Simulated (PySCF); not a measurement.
HFMgSe (SMILES [F][Mg][SeH]), singlet, at a GFN2-xTB geometry (such geometries of metal compounds can be far from the true shape); BHANDHLYP/6-31G, TDA (PySCF).

A correct input:

Here is a job for PySCF.
```python
from pyscf import gto, scf, dft, tdscf

mol = gto.M(
    atom='''
Mg    0.354840   -1.029730    0.571151
F     1.144937   -2.534926    0.549112
Se   -0.396588    0.991892   -0.370997
H    -1.078516    1.446761    0.818064
''',
    basis='6-31g',
    charge=0,
    spin=0,
    verbose=4,
)

mf = dft.RKS(mol)
mf.xc = 'bhandhlyp'
mf.kernel()
td = mf.TDA()
td.nstates = 5
td.kernel()
td.analyze()
```

It converges to -2701.71424 Eh.

Edit:
```diff
 td.nstates = 5
+td.max_cycle = 1
 td.kernel()
```

Q: What does the program do after this edit?

A: td.max_cycle is too small. The run doesn't converge: `TD-SCF states [0, 1, 2, 3, 4] not converged.`.

Edit:
```diff
 td.nstates = 5
+td.analyze()
 td.kernel()
-td.analyze()
```

Q: Predict the outcome of the edited job.

A: td.analyze() was called ahead of td.kernel(). The run stops with an error: `TypeError: unsupported operand type(s) for *: 'NoneType' and 'float'`.

Edit:
```diff
 mf.kernel()
-td = mf.TDA()
+td = mf.TDDFT_TDA()
 td.nstates = 5
```

Q: Predict the outcome of the edited job.

A: The class name is misspelt. The run stops with an error: `AttributeError: 'RKS' object has no attribute 'TDDFT_TDA'`.
